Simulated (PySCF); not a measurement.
# Radial density of Fm⁶⁰⁺ (fermium, charge +60)

UHF, [Kr] 4d4, high-spin 5D determinant. Calculation: PySCF 2.14, in an even-tempered Gaussian basis (18 s from 9.5 bohr⁻², ratio 2.5; 14 p from 12 bohr⁻², ratio 2.5; 8 d from 12 bohr⁻², ratio 2.5; 4 f from 52 bohr⁻², ratio 2.7; 3 g from 78 bohr⁻², ratio 2.7); scalar relativity by spin-free X2C-1e.

```tsv
r (bohr)	4πr²ρ (e/bohr)	4πr²(ρα − ρβ)
0.0110	138.4	0.0115
0.0186	136.9	0.1380
0.0312	195.0	1.1305
0.0525	167.5	5.2859
0.0884	172.9	7.6798
0.149	119.6	0.0490
0.250	69.35	19.0805
0.421	13.60	4.6051
0.707	0.05180	0.0254
```

Densities and radii are taken from the X2C orbitals without a picture-change correction, which distorts them close to the nucleus.

Spin-orbit coupling is strong in this species (close to jj coupling), so the high-spin LS determinant is a model state, not a physical level.
